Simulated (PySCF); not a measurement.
Changes within a family of molecules, several properties at once.

PySCF, PBE0/def2-SVPD, density fitting, gas phase; each molecule at its own GFN2-xTB geometry, one conformer. Singlet excitations by full TDDFT with frozen cores and triplets by Tamm–Dancoff TDDFT. 

Torsions of the conformers computed, which needn't be the lowest (atom-mapped SMILES):
- `[CH:1]#[C:2][SiH2:3][CH2:4][C:5]#[N:6]`: C2–Si3–C4–C5 180°
- `[CH:1]#[C:2][SiH2:3][c:4]1[cH:5][cH:6][cH:7][cH:8][cH:9]1`: C2–Si3–C4–C5 27°
- `[CH:1]#[C:2][SiH2:3][N:4]([CH3:5])[CH3:6]`: C2–Si3–N4–C5 -42°
- `[CH:1]#[C:2][SiH2:3][S:4][CH3:5]`: C2–Si3–S4–C5 55°
- `[CH:1]#[C:2][SiH2:3]/[CH:4]=[N:5]\[CH3:6]`: C2–Si3–C4–N5 -55°
- `[CH:1]#[C:2][SiH2:3][CH:4]([Cl:5])[Cl:6]`: C2–Si3–C4–Cl5 175°
- `[CH:1]#[C:2][SiH2:3][C:4](=[O:5])[C:6]([F:7])([F:8])[F:9]`: C2–Si3–C4–O5 -121°, Si3–C4–C6–F7 168°

Reference: `C#C[SiH2]CC#N`, with HOMO energy -8.60 eV, LUMO energy -0.65 eV, lowest singlet excitation 6.14 eV, lowest triplet excitation 4.97 eV, mean polarisability 74.7 au and dipole moment 4.43 D.

Changes against it:

```
              molecule  Δ HOMO energy (eV)  Δ LUMO energy (eV)  Δ lowest singlet excitation (eV)  Δ lowest triplet excitation (eV)  Δ mean polarisability (au)  Δ dipole moment (D)
           C#C[SiH2]SC               +1.72               +0.05                             -1.10                             -0.26                        +6.9                -2.67
       C#C[SiH2]/C=N\C               +1.81               -0.40                             -2.19                             -1.82                        +6.0                -3.16
      C#C[SiH2]C(Cl)Cl               +0.42               -0.21                             -0.14                             -0.07                       +13.4                -2.26
C#C[SiH2]C(=O)C(F)(F)F               +0.67               -1.82                             -2.79                             -2.36                        +1.5                -1.61
```

Rows whose labels were lost:

```csv
row,Δ HOMO energy (eV),Δ LUMO energy (eV),Δ lowest singlet excitation (eV),Δ lowest triplet excitation (eV),Δ mean polarisability (au),Δ dipole moment (D)
P,+2.21,+0.49,-1.12,-0.15,+6.3,-3.67
Q,+1.16,-0.06,-0.73,-0.89,+39.5,-3.68
```

Problem. Which row belongs to which of `C#C[SiH2]c1ccccc1` and `C#C[SiH2]N(C)C`?

Solution. P = `C#C[SiH2]N(C)C` and Q = `C#C[SiH2]c1ccccc1`. P and Q are told apart most clearly by the mean polarisability (+6.3 against +39.5 au).

Problem. Which row has the smallest HOMO–LUMO gap and which the largest, and does the HOMO or the LUMO shift more there?

Solution. Smallest, counted from the reference: `C#C[SiH2]C(=O)C(F)(F)F`, -2.49 eV (HOMO +0.67, LUMO -1.82), the larger shift being that of the LUMO. Largest: `C#C[SiH2]C(Cl)Cl`, -0.63 eV (HOMO +0.42, LUMO -0.21), the larger shift being that of the HOMO. The gap of the reference itself lies above all of them.

Time and hardware: 7 timed runs behind this (TDDFT PBE0/def2-SVPD; inputs of 10 to 17 atoms) needed 21 s to 2.6 min of wall time each (median 57 s), on one thread of Arm Neoverse V2 or Intel Xeon at 2.5 GHz. The hosts were shared with other jobs.
